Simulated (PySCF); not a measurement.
Al2(mu-NMe2)2(H)4 (C4H16Al2N2), SMILES C[N](C)[AlH2].C[N](C)[AlH2] (of the two monomers; the molecule is their bridged dimer), neutral, multiplicity 1.

Coordinates come from a ωB97X-D3(BJ)/def2-SVP optimisation. The isomer is the one that the SMILES or the coordinates give; other isomers of the formula were not compared.

All values below come from C-PCM-M06-2X/def2-SVP in PySCF.

The values are the electrostatic part of the solvation free energy, E(continuum) − E(gas) at the gas-phase geometry, in a cavity of scaled van der Waals radii (PySCF's table); cavitation and dispersion terms are not included. A continuum can't describe solvent molecules that bind to the metal. In vacuum the orbital gap is 9.47 eV. The dipole moment in vacuum is 0.02 D.

Q: Estimate the values in water (ε = 78.36), methanol (ε = 32.61), acetonitrile (ε = 35.69). (Estimate from the structure and the level; the computed values follow.)

A: 
```
solvent           ε  ΔG(elec) (kcal/mol)  dipole (D)  gap (eV)
------------  -----  -------------------  ----------  --------
water         78.36                 -6.6        0.03      9.56
methanol      32.61                 -6.4        0.03      9.56
acetonitrile  35.69                 -6.5        0.03      9.56
```
